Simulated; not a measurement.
Reaction (formal exchange of groups at a C–Si bond): `F[SiH2]C#C[SiH2]Cl` + GeH₄ → `F[SiH2]C#[C][GeH3]` + `[SiH3]Cl`

Program: an electronic-structure code. Geometries: PBE0-D4/def2-TZVP. ΔE: electronic, gas phase. CBS: MP2 limit from def2 TZ/QZ plus the TZ coupled-cluster correction, frozen cores. This one scheme is used for every species. For Ge outer-core shells are correlated without core-valence functions, which leaves a few kJ/mol of doubt a bond. Scalar relativity is left out up to krypton.

| level | ΔE (kJ/mol) |
| --- | --- |
| SCS-MP2/def2-TZVPP | 14.0 |
| MP2/CBS(def2) | 18.3 |

Question: What does CCSD(T)/CBS give? (Best estimate.)

Answer: the program gave: +17.8 kJ/mol. The listed levels differ from it by -3.8, 0.5 kJ/mol.

Largest T1 diagnostic among the species: 0.012.

Leaving LDA and LC-ωPBE aside and taking each functional with its dispersion term where it has one, the values, not all of them listed here, spread over 10.0 kJ/mol, from PBE-QIDH to B97M-V. LDA lies +3.3 kJ/mol from PBE without D4.

CCSD(T)/CBS has its own doubt, a few kJ/mol and more with outer-core shells, so smaller differences from it don't rank the levels.

Wall times of runs on species here (5 to 10 atoms): PBE0-D4/def2-TZVPP single point (4 runs), 0.7 to 8.5 s each; PBE0-D4/def2-TZVP vibrational analysis (4 runs), 13 s to 9 min each. They ran on 2 to 4 threads of Intel Xeon Platinum 8259CL (where recorded). Some hosts were shared with other jobs. The program was a development build.
